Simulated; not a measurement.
## Abstraction of F: C3H7F + Ge(CH3)F2 → C3H7 + Ge(CH3)F3

Gas-phase species: C3H7F (2-fluoropropane) `CC(C)F`, singlet; Ge(CH3)F2, doublet; C3H7 (methylethyl) `C[CH]C`, doublet; Ge(CH3)F3, singlet. A radical takes F: the energy is the difference in strength between the C–F bond broken and the Ge–F bond made.

Shapes, held fixed at every level: PBE0-D4/def2-TZVP. Programs: an electronic-structure code. The zero-point and thermal change to 298 K, harmonic and unscaled (PBE0-D4/def2-TZVP), is -8.2 kJ/mol.

```json
{"level": "r2SCAN-D4/def2-TZVPP", "kind": "meta-GGA", "ΔH(298 K) (kJ/mol)": "-80.8", "less CCSD(T)/def2-TZVPP": "+3.4", "core time (sum over the molecules)": "41 s"}
{"level": "B3LYP-D4/def2-TZVPP", "kind": "global hybrid", "ΔH(298 K) (kJ/mol)": "-67.4", "less CCSD(T)/def2-TZVPP": "+16.8", "core time (sum over the molecules)": "39 s"}
{"level": "BHLYP-D4/def2-TZVPP", "kind": "global hybrid", "ΔH(298 K) (kJ/mol)": "-82.7", "less CCSD(T)/def2-TZVPP": "+1.5", "core time (sum over the molecules)": "28 s"}
{"level": "r2SCAN0-D4/def2-TZVPP", "kind": "global hybrid", "ΔH(298 K) (kJ/mol)": "-87.0", "less CCSD(T)/def2-TZVPP": "-2.8", "core time (sum over the molecules)": "44 s"}
{"level": "wB97M-V/def2-TZVPP", "kind": "range-separated hybrid", "ΔH(298 K) (kJ/mol)": "-65.9", "less CCSD(T)/def2-TZVPP": "+18.3", "core time (sum over the molecules)": "88 s"}
{"level": "B2PLYP/def2-TZVPP", "kind": "double hybrid", "ΔH(298 K) (kJ/mol)": "-76.1", "less CCSD(T)/def2-TZVPP": "+8.1", "core time (sum over the molecules)": "45 s"}
{"level": "CCSD(T)/def2-TZVPP", "kind": "coupled cluster or CI", "ΔH(298 K) (kJ/mol)": "-84.2", "less CCSD(T)/def2-TZVPP": "0.0", "core time (sum over the molecules)": "–"}
```

The highest level, CCSD(T)/def2-TZVPP, gives ΔH(298 K) = -84.2 kJ/mol; the levels span -87.0 to -65.9. The column of differences is taken from that level and isn't an error. No measured value is set beside it here. Open shells run unrestricted. Relativity is left out for Ge. Outer-core shells of Ge are correlated, in sets that cover them unevenly. Core time is wall time times threads, on shared x86 and Arm servers, and rough.

Cost: 32 timed runs behind this (inputs of 7 to 11 atoms) took 0.9 s to 6.4 min of wall time each (median 6 s), on 2 to 4 threads of AMD EPYC 7R13 or AMD EPYC 9R45 (where recorded), plus one NVIDIA H100 GPU for one of the runs. Among them: BHLYP-D4/def2-TZVPP single point (4 runs), 0.9 to 6.5 s each on 2 to 4 threads; PBE0-D4/def2-TZVP vibrational analysis (4 runs), 41 s to 2.2 min each on 2 to 4 threads. The times give a sense of scale, and aren't a controlled comparison. Some hosts and some GPUs were shared, so the times are rough. The program was a development build.
